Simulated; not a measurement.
The first iterations of a band of BF2H3O + H2O (10 atoms, charge 0, multiplicity 1).

The calculation used RKS PBE0-D4/cc-pVDZ.

- movable images: 5
- climbing image: yes
- spring: 5.0 eV/Å²
- optimiser: quadratic models (default)
- start path: through a guess of the saddle point
- force threshold: 0.03 eV/Å
- iteration limit: 60
- end points: relaxed

Image 0:

```xyz
10
Properties=species:S:1:pos:R:3
B -0.375 -0.112 -1.230
H 0.534 -0.449 -1.957
F -1.452 0.527 -1.802
F -0.789 -1.117 -0.321
H 0.438 0.626 0.649
O 0.232 1.052 -0.254
H -0.032 -0.998 1.334
O 0.541 -0.380 1.831
H -0.495 1.678 -0.115
H 1.398 -0.827 1.866
```

Image 6:

```xyz
10
Properties=species:S:1:pos:R:3
B -0.275 0.476 -1.171
H -0.902 -1.973 0.321
F 0.998 0.192 -1.427
F -1.222 -0.100 -1.909
H 0.729 0.600 1.349
O -0.557 1.368 -0.195
H -0.361 -1.617 0.730
O 1.243 -0.190 1.564
H -1.507 1.487 -0.080
H 1.854 -0.243 0.818
```

| iteration | highest image above the first end (eV) | largest band force component (eV/Å) |
| --- | --- | --- |
| 1 | 12.696 | 55.811 |
| 2 | 3.142 | 12.087 |
| 3 | 2.878 | 12.804 |
| 4 | 0.691 | 2.771 |
| 5 | 0.553 | 1.951 |
| 6 | 0.679 | 1.851 |
| 7 | 0.439 | 0.931 |
| 8 | 0.373 | 0.886 |
| 9 | 0.277 | 1.197 |

Problem. Does the band converge within its limit, and where does its top end?

Solution. It converged. It ended after 27 iterations with the highest image 0.754 eV above the first end. A vibrational analysis at the climbing image gives one clearly imaginary mode, 736i cm⁻¹: a first-order saddle point. The orbitals stay closed-shell, which can raise the energy where a bond breaks towards radicals; this wasn't checked here.

Time of the run: 3.8 min on 2 threads of AMD EPYC 7B13 (Zen 3), with other jobs on the host, peak memory 0.21 GiB.
